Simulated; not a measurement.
Reaction (ligand exchange at a Zn–C bond): `C[S][Zn][CH](C)C` + NH₃ → `C[S][Zn][NH2]` + `CCC`

Gas-phase electronic energies from the program, PBE0-D4/def2-TZVP geometries. CCSD(T)/CBS is the MP2 limit (def2-TZVPP, def2-QZVPP) plus CCSD(T) − MP2 in def2-TZVPP, frozen cores. This one scheme is used for every species. DFT in def2-TZVPP. HSE06 is defined as in plane-wave codes. Scalar relativity is left out up to krypton. One conformer a species, not always the lowest.

`C[S][Zn][CH](C)C`:

```xyz
16

C     1.336   -2.989   -1.273
S     1.251   -1.531   -2.367
Zn    0.431   -0.009   -1.042
C    -0.302    1.386    0.130
C    -1.825    1.346    0.198
C     0.312    1.343    1.526
H     0.349   -3.288   -0.921
H     1.748   -3.802   -1.869
H     1.994   -2.819   -0.422
H    -0.006    2.331   -0.343
H    -2.188    0.414    0.642
H    -2.292    1.442   -0.785
H    -2.209    2.164    0.823
H     1.401    1.438    1.508
H    -0.076    2.161    2.148
H     0.074    0.411    2.047
```

NH₃:

Z-matrix (Å, degrees):
```
N
H 1 1.013
H 1 1.013 2 107.1
H 1 1.013 2 107.1 3 -114.5
```

`C[S][Zn][NH2]`:

Cartesian coordinates in Å:
```
C 0.081 -0.515 1.997
S 0.776 0.958 1.174
Zn 0.211 0.655 -0.882
N -0.315 0.304 -2.584
H 0.334 -0.425 3.053
H 0.519 -1.436 1.614
H -1.003 -0.555 1.904
H 0.398 0.102 -3.270
H -1.002 0.912 -3.005
```

`CCC`:

Z-matrix (Å, degrees):
```
C
C 1 1.519
H 1 1.094 2 111.1
H 1 1.094 2 111.1 3 119.5
H 1 1.093 2 111.7 3 -120.3
C 2 1.519 1 112.7 3 -59.7
H 2 1.095 1 109.5 3 178.2
H 2 1.095 1 109.5 3 62.4
H 6 1.094 2 111.0 1 59.7
H 6 1.093 2 111.7 1 -180.0
H 6 1.094 2 111.1 1 -59.7
```

| level | ΔE (kcal/mol) | difference from CCSD(T)/CBS |
| --- | --- | --- |
| PBE-D4 | -10.5 | 1.8 |
| r2SCANh-D4 | -12.2 | 0.1 |
| BHLYP-D4 | -13.1 | -0.8 |
| PBE | -11.5 | 0.8 |
| revPBE | -11.5 | 0.8 |
| HSE06 | -12.1 | 0.2 |
| LC-ωPBE | -13.8 | -1.5 |
| MP2/def2-SVP | -9.4 | 2.9 |
| MP2/def2-TZVPP | -11.7 | 0.6 |
| CCSD(T)/def2-TZVPP | -11.9 | 0.4 |
| CCSD(T)/CBS | -12.3 | 0 |

Largest T1 diagnostic among the species: 0.014.

In def2-TZVPP, CCSD(T) changes the Hartree–Fock value by +4.7 kcal/mol (the triples alone add +0.8 kcal/mol) and MP2 changes it by +4.9 kcal/mol. At CCSD(T), def2-SVP lies +2.8 kcal/mol from the extrapolated value and def2-TZVPP +0.4 kcal/mol. The D4 term adds +1.5 kcal/mol with B3LYP and +0.9 kcal/mol with PBE0; it sums over pairs of atoms, weighted by their polarisabilities, and B3LYP, whose exchange is more repulsive, gets the larger term.

B3LYP here is the variant with VWN-RPA as its local correlation; programs differ in this.

CCSD(T)/CBS has its own doubt, a few kJ/mol, so smaller differences from it don't rank the levels.

Wall times of runs on species here (4 to 16 atoms): CCSD(T)/def2-SVP single point (2 runs), 0.51 to 2.2 s each on 2 threads; BHLYP-D4/def2-TZVPP single point (4 runs), 0.97 to 3.3 s each on 2 to 4 threads, plus one NVIDIA H100 GPU for one of the runs; LC-wPBE/def2-TZVPP single point (3 runs), 0.75 to 2.8 s each on 2 to 4 threads, plus one NVIDIA H100 GPU for one of the runs; CCSD(T)/def2-QZVPP single point, 10 s on 2 threads; MP2/def2-QZVPP single point, 22 s on 2 threads; PBE0-D4/def2-TZVP vibrational analysis (4 runs), 7.5 s to 2.2 min each on 2 to 4 threads, plus one NVIDIA H100 GPU for one of the runs. They ran on AMD EPYC 7R13 or Arm Neoverse V1 (where recorded). Some hosts and some GPUs were shared, so the times are rough. The program was a development build.
